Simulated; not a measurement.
Species: the indium ion In4+. Configuration: [Kr] 4d9.

Method: Dirac Kohn-Sham, PBEsol, spin-unpolarised, spherical densities, point nucleus; open shells are shared between the two j in proportion to 2j + 1; speed of light set to 171.295 atomic units (1.25 times the physical value, a model run); computed with a radial shooting solver on a logarithmic mesh with Libxc functionals.

Energy parts (eV):
total: -158470.650
kinetic: 163394.746
electron-nucleus: -379569.572
Hartree: 61901.001
exchange-correlation: -4196.824

Orbitals (lengths in bohr, moments of r in powers of bohr; r(max) is where P^2 peaks; r(90%) holds 90 % of the orbital's charge):
orbital	occ.	eigenvalue (eV)	r(max)	r(90%)	small-component weight
1s1/2	2	-27418.82	0.01972	0.0541	2.04e-02
2s1/2	2	-4113.235	0.1107	0.202	4.29e-03
2p1/2	2	-3841.788	0.08584	0.181	4.30e-03
2p3/2	4	-3710.814	0.08864	0.185	4.18e-03
3s1/2	2	-818.8883	0.3203	0.520	1.23e-03
3p1/2	2	-708.7438	0.3067	0.518	1.19e-03
3p3/2	4	-685.1441	0.3131	0.528	1.16e-03
3d3/2	4	-486.7517	0.2572	0.510	1.09e-03
3d5/2	6	-481.7510	0.2590	0.513	1.08e-03
4s1/2	2	-164.0434	0.7782	1.24	3.28e-04
4p1/2	2	-127.8228	0.8072	1.33	2.91e-04
4p3/2	4	-123.6126	0.8227	1.36	2.82e-04
4d3/2	3.6	-65.6965	0.9135	1.69	1.98e-04
4d5/2	5.4	-65.0844	0.9194	1.70	1.95e-04

The highest occupied level is 4d5/2 at -65.084 eV. The density falls to 0.001 e/bohr^3 at r = 2.81 bohr.

Time and hardware: the calculation behind this took 0.14 s on one thread (processor not recorded).
